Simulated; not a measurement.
## Nudged elastic band run: C₂H₆FNSiSn

input.yaml

```yaml
crystal:
  periodic: [false, false, false]
  atoms:
    - { symbol: "N", position_ang: [-1.281599, -1.093884, 1.244916] }
    - { symbol: Si, position_ang: [-0.168941, 0.152086, 0.765324] }
    - { symbol: Sn, position_ang: [1.84942, -0.663829, -0.676506] }
    - { symbol: C, position_ang: [-1.062083, 1.41136, -0.225086] }
    - { symbol: C, position_ang: [-1.610821, 2.24234, -0.923273] }
    - { symbol: F, position_ang: [-2.193134, 3.114932, -1.649267] }
    - { symbol: H, position_ang: [-1.781707, -1.623226, 0.535831] }
    - { symbol: H, position_ang: [-1.031988, -1.693389, 2.02715] }
    - { symbol: H, position_ang: [0.350547, 0.770471, 2.018345] }
    - { symbol: H, position_ang: [2.923287, 0.601009, -1.147479] }
    - { symbol: H, position_ang: [1.29908, -1.43764, -2.118858] }
    - { symbol: H, position_ang: [2.785138, -1.83553, 0.183003] }
basis:
  gaussian: { orbitals: def2-SVP }
hamiltonian:
  xc: b3lyp
neb:
  order_check: false
  images: 7
  f_tol: 0.03
  max_iterations: 44
  final_atoms:
    - { symbol: "N", position_ang: [-1.08707394, -1.27698859, 1.17081243] }
    - { symbol: Si, position_ang: [-0.14077372, 0.12058405, 0.75811183] }
    - { symbol: Sn, position_ang: [1.8934486, -0.68835505, -0.63020972] }
    - { symbol: C, position_ang: [-1.0225524, 1.4203483, -0.21170142] }
    - { symbol: C, position_ang: [-1.58431693, 2.25953069, -0.89121667] }
    - { symbol: F, position_ang: [-2.1787729, 3.14087291, -1.59880599] }
    - { symbol: H, position_ang: [-1.81685231, -1.1862244, 1.87398653] }
    - { symbol: H, position_ang: [-1.38960347, -1.90766692, 0.4332671] }
    - { symbol: H, position_ang: [0.28646331, 0.75088103, 2.03796194] }
    - { symbol: H, position_ang: [2.7476646, 0.62231018, -1.35007175] }
    - { symbol: H, position_ang: [1.36502372, -1.73251449, -1.8987049] }
    - { symbol: H, position_ang: [3.00454446, -1.57807772, 0.3406706] }
  initial_path:
    images:
      - { positions_ang: [[-1.281599, -1.093884, 1.244916], [-0.168941, 0.152086, 0.765324], [1.84942, -0.663829, -0.676506], [-1.062083, 1.41136, -0.225086], [-1.610821, 2.24234, -0.923273], [-2.193134, 3.114932, -1.649267], [-1.781707, -1.623226, 0.535831], [-1.031988, -1.693389, 2.02715], [0.350547, 0.770471, 2.018345], [2.923287, 0.601009, -1.147479], [1.29908, -1.43764, -2.118858], [2.785138, -1.83553, 0.183003]] }
      - { positions_ang: [[-1.23715062, -1.11613672, 1.26402207], [-0.14990625, 0.16344185, 0.77141172], [1.83279956, -0.67811074, -0.65201407], [-1.0372815, 1.40419236, -0.22626376], [-1.62383364, 2.21615245, -0.92187677], [-2.23488884, 3.09073835, -1.64912015], [-1.84643398, -1.46922973, 0.62989687], [-0.94840241, -1.77046642, 1.7563314], [0.37374724, 0.80604405, 2.01765787], [2.90669177, 0.59941896, -1.12357232], [1.26597763, -1.46422909, -2.07667425], [2.77588005, -1.83711531, 0.24430139]] }
      - { positions_ang: [[-1.19270224, -1.13838944, 1.28312814], [-0.1308715, 0.17479769, 0.77749944], [1.81617913, -0.69239248, -0.62752214], [-1.01248001, 1.39702473, -0.22744152], [-1.63684628, 2.1899649, -0.92048053], [-2.27664369, 3.06654469, -1.64897329], [-1.91116097, -1.31523345, 0.72396273], [-0.86481681, -1.84754384, 1.4855128], [0.39694748, 0.8416171, 2.01697074], [2.89009654, 0.59782891, -1.09966564], [1.23287525, -1.49081819, -2.0344905], [2.76662211, -1.83870062, 0.30559978]] }
      - { positions_ang: [[-1.14825386, -1.16064216, 1.30223421], [-0.11183674, 0.18615354, 0.78358716], [1.79955869, -0.70667423, -0.60303021], [-0.98767851, 1.38985709, -0.22861928], [-1.64985893, 2.16377735, -0.9190843], [-2.31839853, 3.04235104, -1.64882644], [-1.97588795, -1.16123718, 0.8180286], [-0.78123122, -1.92462126, 1.2146942], [0.42014772, 0.87719015, 2.01628361], [2.8735013, 0.59623887, -1.07575897], [1.19977288, -1.51740728, -1.99230675], [2.75736416, -1.84028592, 0.36689817]] }
      - { positions_ang: [[-1.10380549, -1.18289488, 1.32134028], [-0.09280199, 0.19750938, 0.78967488], [1.78293825, -0.72095597, -0.57853828], [-0.96287702, 1.38268945, -0.22979705], [-1.66287157, 2.13758979, -0.91768806], [-2.36015338, 3.01815739, -1.64867959], [-2.04061494, -1.00724091, 0.91209446], [-0.69764562, -2.00169868, 0.9438756], [0.44334796, 0.9127632, 2.01559648], [2.85690607, 0.59464882, -1.05185229], [1.1666705, -1.54399637, -1.950123], [2.74810621, -1.84187123, 0.42819657]] }
      - { positions_ang: [[-1.0996226, -1.20641831, 1.28370832], [-0.10479492, 0.17827805, 0.78178411], [1.81056584, -0.71280574, -0.59145614], [-0.97779586, 1.39210416, -0.22527314], [-1.64323291, 2.16807502, -0.91107021], [-2.31480826, 3.04883627, -1.63621119], [-1.98467428, -1.05198678, 1.15256748], [-0.87063508, -1.97819074, 0.81622348], [0.4041268, 0.87229266, 2.02118785], [2.8295957, 0.60156416, -1.12640715], [1.21625881, -1.5911259, -1.93726847], [2.81221577, -1.77592285, 0.40631508]] }
      - { positions_ang: [[-1.09543971, -1.22994173, 1.24607636], [-0.11678785, 0.15904672, 0.77389335], [1.83819342, -0.70465551, -0.604374], [-0.99271471, 1.40151888, -0.22074923], [-1.62359425, 2.19856024, -0.90445236], [-2.26946314, 3.07951515, -1.62374279], [-1.92873362, -1.09673265, 1.3930405], [-1.04362454, -1.9546828, 0.68857135], [0.36490563, 0.83182212, 2.02677921], [2.80228533, 0.6084795, -1.20096202], [1.26584711, -1.63825543, -1.92441395], [2.87632534, -1.70997448, 0.38443359]] }
      - { positions_ang: [[-1.09125683, -1.25346516, 1.20844439], [-0.12878079, 0.13981539, 0.76600259], [1.86582101, -0.69650528, -0.61729186], [-1.00763356, 1.41093359, -0.21622533], [-1.60395559, 2.22904546, -0.89783452], [-2.22411802, 3.11019403, -1.61127439], [-1.87279297, -1.14147852, 1.63351352], [-1.21661401, -1.93117486, 0.56091922], [0.32568447, 0.79135157, 2.03237057], [2.77497496, 0.61539484, -1.27551688], [1.31543541, -1.68538496, -1.91155942], [2.9404349, -1.6440261, 0.3625521]] }
      - { positions_ang: [[-1.08707394, -1.27698859, 1.17081243], [-0.14077372, 0.12058405, 0.75811183], [1.8934486, -0.68835505, -0.63020972], [-1.0225524, 1.4203483, -0.21170142], [-1.58431693, 2.25953069, -0.89121667], [-2.1787729, 3.14087291, -1.59880599], [-1.81685231, -1.1862244, 1.87398653], [-1.38960347, -1.90766692, 0.4332671], [0.28646331, 0.75088103, 2.03796194], [2.7476646, 0.62231018, -1.35007175], [1.36502372, -1.73251449, -1.8987049], [3.00454446, -1.57807772, 0.3406706]] }
```

Launched with:

```bash
$ dft run input.yaml --threads 2 --pin off --max-ram 3072MiB --backend cpu --events-out ev --progress --plain --runs-dir out
```

Output, in part (warnings, iteration lines, the closing report on the highest movable image, with atoms numbered from 0):

```
NEB end point (image 0): max|allowed force component| = 1.232e-2 eV/Å (the criterion of neb.relax_end_points is 1.000e-2)
NEB end point (image 8): max|allowed force component| = 7.246e-3 eV/Å (the criterion of neb.relax_end_points is 1.000e-2)
NEB iter   1: max|band force component| = 1.769e1 eV/Å  barrier→ = 1.9582 eV  barrier← = 1.9976 eV  Δτ_max = 0.1986 Å  (254 SCF iters)
NEB iter   2: max|band force component| = 1.254e0 eV/Å  barrier→ = 0.1888 eV  barrier← = 0.2281 eV  Δτ_max = 0.2000 Å  (214 SCF iters)
NEB iter   3: max|band force component| = 8.454e-1 eV/Å  barrier→ = 0.1362 eV  barrier← = 0.1756 eV  Δτ_max = 0.1991 Å  (216 SCF iters)
NEB iter   4: max|band force component| = 4.767e-1 eV/Å  barrier→ = 0.0712 eV  barrier← = 0.1105 eV  CI = image 4  Δτ_max = 0.0705 Å  (216 SCF iters)
NEB iter   5: max|band force component| = 2.782e-1 eV/Å  barrier→ = 0.0538 eV  barrier← = 0.0932 eV  CI = image 4  Δτ_max = 0.0852 Å  (215 SCF iters)
NEB iter   6: max|band force component| = 1.796e-1 eV/Å  barrier→ = 0.0398 eV  barrier← = 0.0791 eV  CI = image 4  Δτ_max = 0.0740 Å  (217 SCF iters)
NEB iter   7: max|band force component| = 8.134e-2 eV/Å  barrier→ = 0.0338 eV  barrier← = 0.0731 eV  CI = image 4  Δτ_max = 0.0792 Å  (222 SCF iters)
NEB iter   8: max|band force component| = 5.690e-2 eV/Å  barrier→ = 0.0298 eV  barrier← = 0.0691 eV  CI = image 4  Δτ_max = 0.0710 Å  (220 SCF iters)
NEB iter   9: max|band force component| = 7.250e-2 eV/Å  barrier→ = 0.0274 eV  barrier← = 0.0667 eV  CI = image 4  Δτ_max = 0.0357 Å  (222 SCF iters)
NEB iter  10: max|band force component| = 6.468e-2 eV/Å  barrier→ = 0.0271 eV  barrier← = 0.0664 eV  CI = image 4  Δτ_max = 0.0358 Å  (222 SCF iters)
NEB iter  11: max|band force component| = 8.899e-2 eV/Å  barrier→ = 0.0263 eV  barrier← = 0.0657 eV  CI = image 4  Δτ_max = 0.0179 Å  (221 SCF iters)
NEB iter  12: max|band force component| = 5.775e-2 eV/Å  barrier→ = 0.0264 eV  barrier← = 0.0658 eV  CI = image 4  Δτ_max = 0.0179 Å  (216 SCF iters)
NEB iter  13: max|band force component| = 6.566e-2 eV/Å  barrier→ = 0.0266 eV  barrier← = 0.0660 eV  CI = image 4  Δτ_max = 0.0089 Å  (215 SCF iters)
NEB iter  14: max|band force component| = 4.860e-2 eV/Å  barrier→ = 0.0267 eV  barrier← = 0.0661 eV  CI = image 4  Δτ_max = 0.0179 Å  (192 SCF iters)
NEB iter  15: max|band force component| = 4.762e-2 eV/Å  barrier→ = 0.0269 eV  barrier← = 0.0663 eV  CI = image 4  Δτ_max = 0.0357 Å  (200 SCF iters)
NEB iter  16: max|band force component| = 5.433e-2 eV/Å  barrier→ = 0.0271 eV  barrier← = 0.0665 eV  CI = image 4  Δτ_max = 0.0357 Å  (215 SCF iters)
NEB iter  17: max|band force component| = 6.003e-2 eV/Å  barrier→ = 0.0270 eV  barrier← = 0.0664 eV  CI = image 4  Δτ_max = 0.0356 Å  (176 SCF iters)
NEB iter  18: max|band force component| = 5.720e-2 eV/Å  barrier→ = 0.0270 eV  barrier← = 0.0663 eV  CI = image 4  Δτ_max = 0.0356 Å  (183 SCF iters)
NEB iter  19: max|band force component| = 7.116e-2 eV/Å  barrier→ = 0.0269 eV  barrier← = 0.0663 eV  CI = image 4  Δτ_max = 0.0179 Å  (208 SCF iters)
NEB iter  20: max|band force component| = 6.145e-2 eV/Å  barrier→ = 0.0267 eV  barrier← = 0.0660 eV  CI = image 4  Δτ_max = 0.0179 Å  (183 SCF iters)
NEB iter  21: max|band force component| = 6.018e-2 eV/Å  barrier→ = 0.0266 eV  barrier← = 0.0660 eV  CI = image 4  Δτ_max = 0.0178 Å  (187 SCF iters)
NEB iter  22: max|band force component| = 5.516e-2 eV/Å  barrier→ = 0.0266 eV  barrier← = 0.0659 eV  CI = image 4  Δτ_max = 0.0145 Å  (173 SCF iters)
NEB iter  23: max|band force component| = 4.879e-2 eV/Å  barrier→ = 0.0265 eV  barrier← = 0.0659 eV  CI = image 4  Δτ_max = 0.0091 Å  (172 SCF iters)
NEB iter  24: max|band force component| = 4.175e-2 eV/Å  barrier→ = 0.0265 eV  barrier← = 0.0658 eV  CI = image 4  Δτ_max = 0.0122 Å  (165 SCF iters)
NEB iter  25: max|band force component| = 3.341e-2 eV/Å  barrier→ = 0.0264 eV  barrier← = 0.0658 eV  CI = image 4  Δτ_max = 0.0126 Å  (170 SCF iters)
NEB iter  26: max|band force component| = 2.564e-2 eV/Å  barrier→ = 0.0264 eV  barrier← = 0.0657 eV  CI = image 4  Δτ_max = 0.0000 Å  (371 SCF iters)
Total energy: -20080.55693162 eV, -737.9468561466 hartree
Atom 0 at    -1.184023    -1.117624     1.205516 Å, force     0.000912    -0.000159     0.000261 eV/Å
Atom 1 at    -0.118427     0.172210     0.766908 Å, force     0.001452     0.000935     0.001200 eV/Å
Atom 2 at     1.905330    -0.684231    -0.634022 Å, force    -0.001675     0.001326     0.001595 eV/Å
Atom 3 at    -1.084872     1.363687    -0.239925 Å, force     0.000997     0.003391    -0.000636 eV/Å
Atom 4 at    -1.689962     2.162799    -0.928245 Å, force    -0.002410    -0.001594    -0.000271 eV/Å
Atom 5 at    -2.327610     3.000745    -1.648476 Å, force     0.001000    -0.001300     0.000081 eV/Å
Atom 6 at    -2.159807    -1.120291     0.931600 Å, force     0.001043    -0.001557     0.001463 eV/Å
Atom 7 at    -0.865649    -2.017307     1.545989 Å, force    -0.002342    -0.000165    -0.001027 eV/Å
Atom 8 at     0.420705     0.918093     1.945308 Å, force    -0.000217     0.000836    -0.000852 eV/Å
Atom 9 at     3.060684     0.552265    -0.965283 Å, force     0.000683    -0.000494     0.000426 eV/Å
Atom 10 at     1.383250    -1.335522    -2.142989 Å, force     0.001470     0.000426    -0.000350 eV/Å
Atom 11 at     2.737578    -1.950125     0.197719 Å, force    -0.000914    -0.001645    -0.001890 eV/Å
Dipole moment:    -0.303004    -0.173091     0.091671 e Å
```

The run converged. A vibrational analysis at the climbing image gives one clearly imaginary mode, 214i cm⁻¹: a first-order saddle point.

Final band (atoms are numbered from 1 in the order of the input):

```tsv
image	path coordinate (Å)	energy (eV)	dihedral H8–N1–Si2–Sn3 (°)
0	0.00	0.000	79
1	0.28	0.002	68
2	0.56	0.009	56
3	0.84	0.019	46
4	1.12	0.026	44
5	1.77	0.002	47
6	2.41	0.003	-15
7	3.06	-0.035	-49
8	3.70	-0.039	-53
```

The run took 12 min on 2 threads of Arm Neoverse V2 (shared host), peak memory 0.35 GiB.
